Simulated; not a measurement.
A set of 12 reactions (ligand exchange), with CCSD(T)/CBS values in kJ/mol:

```json
{"reaction": "`NC(=O)[SiH2]CCl` + HCl → `ClC[SiH2]Cl` + `NC=O`", "ΔE": "-113.2"}
{"reaction": "`C[N](C)[Zr]([F])([F])[F]` + `CC(C)(C)N` → `C[N](C)[Zr]([F])([F])[NH]C(C)(C)C` + H–F", "ΔE": "97.7"}
{"reaction": "`CBC[SiH2]C` + `NCF` → `CBNCF` + `C[SiH2]C`", "ΔE": "-112.5"}
{"reaction": "`[CH3][Sb]([NH2])[OH]` + H₂S → `[CH3][Sb]([NH2])[SH]` + H₂O", "ΔE": "-33.5"}
{"reaction": "`CNB(Cl)Cl` + `O[SiH3]` → `[SiH3]OB(Cl)Cl` + CH₃NH₂", "ΔE": "3.6"}
{"reaction": "`C[CH](S)[Zn][F]` + CH₃SH → `C[S][Zn][F]` + `CCS`", "ΔE": "-105.2"}
{"reaction": "`CB/C=C/O` + H–F → `O/C=C/BF` + CH₄", "ΔE": "-151.9"}
{"reaction": "`[CH3][GaH][Cl]` + HCl → `[Cl][GaH][Cl]` + CH₄", "ΔE": "-124.9"}
{"reaction": "`B[CH2][GeH2][NH2]` + HCl → `B[CH2][GeH2][Cl]` + NH₃", "ΔE": "-73.3"}
{"reaction": "`[CH3][Hf]([OH])([OH])[OH]` + H–F → `[OH][Hf]([OH])([OH])[F]` + CH₄", "ΔE": "-217.4"}
{"reaction": "`B/C([SiH3])=C\\Cl` + `CC[SeH]` → `B[Se]CC` + `[SiH3]/C=C/Cl`", "ΔE": "-81.6"}
{"reaction": "`CC[Si]O[SiH3]` + HBr → `[SiH3]O[Si]Br` + `CC`", "ΔE": "-166.7"}
```

Computed with an electronic-structure code on PBE0-D4/def2-TZVP structures; ΔE is electronic, products minus reactants. CCSD(T)/CBS is the MP2 limit (def2-TZVPP, def2-QZVPP) plus CCSD(T) − MP2 in def2-TZVPP, frozen cores. This one scheme is used for every species. Double bonds are as drawn, so ΔE can hold a change between cis and trans. Functionals use def2-TZVPP. B3LYP here is the variant with VWN-RPA as its local correlation; programs differ in this. Elements past krypton have def2 core potentials. For Br, Ga, Ge, Hf, Sb, Se, Zr outer-core shells are correlated without core-valence functions, which leaves a few kJ/mol of doubt a bond. Scalar relativity is left out up to krypton. One conformer a species, not always the lowest.

Give the mean, mean absolute and largest difference (level minus CCSD(T)/CBS, kJ/mol) for: PBE-D4, r2SCAN-D4, PBE0-D4, B3LYP-D4, ωB97M-V, PBE, r2SCAN, PBE0, B3LYP, MP2/def2-TZVPP, SCS-MP2/def2-TZVPP, HF/CBS(def2), MP2/CBS(def2), CCSD/CBS(def2). (Best estimate.)

The calculation gave: 
```
             level  mean  mean absolute  largest
            PBE-D4   1.7            4.1     10.8
         r2SCAN-D4  -1.8            6.1     17.3
           PBE0-D4  -0.3            3.5      9.3
          B3LYP-D4  -1.7            5.9    -14.3
           ωB97M-V  -0.2            5.0     15.0
               PBE   1.4            5.6     26.2
            r2SCAN  -1.8            7.1     23.2
              PBE0  -0.5            5.2     23.7
             B3LYP  -2.1           10.1     35.3
    MP2/def2-TZVPP  -1.0            3.1      8.0
SCS-MP2/def2-TZVPP  -1.1            4.0     -8.4
      HF/CBS(def2)  -8.7           19.8     45.5
     MP2/CBS(def2)  -1.7            3.0     -6.8
    CCSD/CBS(def2)  -0.5            2.1      6.7
```

The largest T1 diagnostic in the set is 0.016, for `C[N](C)[Zr]([F])([F])[F]` (customary mark 0.02).

CCSD(T)/CBS is a level of theory with its own doubt, and the functionals carry their triple-zeta basis error, so these figures describe this set and don't rank the functionals.

Wall times of runs on species here (2 to 27 atoms): PBE-D4/def2-TZVPP single point (42 runs), 0.2 to 7 s each on 2 to 11 threads, plus one NVIDIA H100 GPU for 3 of the runs; B3LYP-D4/def2-TZVPP single point (42 runs), 0.25 to 13 s each on 2 to 11 threads, plus one NVIDIA H100 GPU for 3 of the runs; B97M-V/def2-TZVPP single point (34 runs), 0.45 to 16 s each on 2 to 11 threads, plus one NVIDIA H100 GPU for 2 of the runs; wB97M-V/def2-TZVPP single point (42 runs), 0.55 to 28 s each on 2 to 11 threads, plus one NVIDIA H100 GPU for 3 of the runs; PBE0-D4/def2-TZVP relaxation (42 runs), 0.6 s to 1.9 min each on 2 to 11 threads, plus one NVIDIA H100 GPU for 4 of the runs; PBE0-D4/def2-TZVP vibrational analysis (33 runs), 0.8 s to 11 min each on 2 to 4 threads, plus one NVIDIA H100 GPU for one of the runs. They ran on various AMD EPYC, Arm Neoverse and Intel Xeon processors (where recorded). Some hosts and some GPUs were shared with other jobs. The program was a development build.
